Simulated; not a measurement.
Reactions of C$_{5}$H$_{10}$O$_{2}$, SMILES `CC(C)CC(=O)O`.

Program: an electronic-structure code. Geometries: PBE0-D4/def2-TZVP. ΔE: electronic, gas phase. CBS: MP2 limit from def2 TZ/QZ plus the TZ coupled-cluster correction, frozen cores. This one scheme is used for every species. DFT in def2-TZVPP. For Ge, Ti outer-core shells are correlated without core-valence functions, which leaves a few kJ/mol of doubt a bond. Scalar relativity is left out up to krypton. Each species was taken in one conformer, which may not be the lowest.

```json
{"reaction": "`CC(C)CC(=O)O` + `O[SiH]` → `CC(C)O[SiH]` + `CC(=O)O`", "B2PLYP (kcal/mol)": "4.6", "CCSD(T)/CBS(def2) (kcal/mol)": "6.8"}
{"reaction": "`CC(C)CC(=O)O` + `BS` → `BSC` + `CCCC(=O)O`", "B2PLYP (kcal/mol)": "1.9", "CCSD(T)/CBS(def2) (kcal/mol)": "2.9"}
{"reaction": "`CC(C)CC(=O)O` + `[NH2][Al]([OH])[SiH3]` → `C[O][Al]([NH2])[SiH3]` + `CCCC(=O)O`", "B2PLYP (kcal/mol)": "14.3", "CCSD(T)/CBS(def2) (kcal/mol)": "16.6"}
{"reaction": "`CC(C)CC(=O)O` + H₂O → `CC(C)CO` + `O=CO`", "B2PLYP (kcal/mol)": "16.0", "CCSD(T)/CBS(def2) (kcal/mol)": "18.8"}
{"reaction": "`CC(C)CC(=O)O` + `CC(C)(C)O` → `CC(C)OC(C)(C)C` + `CC(=O)O`", "B2PLYP (kcal/mol)": "7.3", "CCSD(T)/CBS(def2) (kcal/mol)": "8.1"}
{"reaction": "`CC(C)CC(=O)O` + CH₃OH → `COCC(=O)O` + `CCC`", "B2PLYP (kcal/mol)": "10.1", "CCSD(T)/CBS(def2) (kcal/mol)": "12.9"}
{"reaction": "`CC(C)CC(=O)O` + `[OH][Ti]([Cl])([Cl])[Cl]` → `C[O][Ti]([Cl])([Cl])[Cl]` + `CCCC(=O)O`", "B2PLYP (kcal/mol)": "6.0", "CCSD(T)/CBS(def2) (kcal/mol)": "8.6"}
{"reaction": "`CC(C)CC(=O)O` + `CCc1ccccc1` → `CCc1cccc(C(=O)O)c1` + `CC(C)C`", "B2PLYP (kcal/mol)": "-3.8", "CCSD(T)/CBS(def2) (kcal/mol)": "-2.8"}
{"reaction": "`CC(C)CC(=O)O` + H₂ → `O=CO` + `CC(C)C`", "B2PLYP (kcal/mol)": "-9.5", "CCSD(T)/CBS(def2) (kcal/mol)": "-7.0"}
{"reaction": "`CC(C)CC(=O)O` + `[CH3][GeH2][Cl]` → `C[CH2][GeH2][Cl]` + `CCCC(=O)O`", "B2PLYP (kcal/mol)": "3.0", "CCSD(T)/CBS(def2) (kcal/mol)": "3.2"}
```

Largest T1 diagnostic: 0.024, for `[OH][Ti]([Cl])([Cl])[Cl]`.

Wall times of runs on species here (2 to 24 atoms): PBE0-D4/def2-TZVPP single point (25 runs), 0.05 to 10 s each on 2 to 8 threads, plus one NVIDIA H100 GPU for 5 of the runs; PBE0-D4/def2-TZVP vibrational analysis (16 runs), 0.15 s to 3.2 min each on 2 to 8 threads. They ran on various AMD EPYC, Arm Neoverse and Intel Xeon processors (where recorded). Some hosts and some GPUs were shared, and the program was a development build.
